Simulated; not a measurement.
Results of a calculation; reference values are marked as such.
The fermium ion Fm35+, 65 electrons, occupied as [Kr] 4d10 4f14 5s2 5p3. Level of theory: Dirac Kohn-Sham, PBE, spin-unpolarised, spherical densities, point nucleus; open shells are shared between the two j in proportion to 2j + 1 (a radial shooting solver on a logarithmic mesh with Libxc functionals).

Spin-orbit splittings of the eigenvalues, e(l+1/2) - e(l-1/2), with zeta = 2 splitting/(2l+1) and mean radii in bohr:

2p: occ. 6; splitting (eV) 5860; zeta (eV) 3906; <r> j=l-1/2 0.03947; <r> j=l+1/2 0.05087
3p: occ. 6; splitting (eV) 1385; zeta (eV) 923.1; <r> j=l-1/2 0.1206; <r> j=l+1/2 0.1409
3d: occ. 10; splitting (eV) 266.1; zeta (eV) 106.4; <r> j=l-1/2 0.1208; <r> j=l+1/2 0.1266
4p: occ. 6; splitting (eV) 384.2; zeta (eV) 256.1; <r> j=l-1/2 0.2733; <r> j=l+1/2 0.3105
4d: occ. 10; splitting (eV) 69.19; zeta (eV) 27.68; <r> j=l-1/2 0.3027; <r> j=l+1/2 0.3131
4f: occ. 14; splitting (eV) 19.78; zeta (eV) 5.652; <r> j=l-1/2 0.2924; <r> j=l+1/2 0.2972
5p: occ. 3; splitting (eV) 125.8; zeta (eV) 83.86; <r> j=l-1/2 0.5356; <r> j=l+1/2 0.5902

The run behind this took 0.15 s on one thread (processor not recorded).
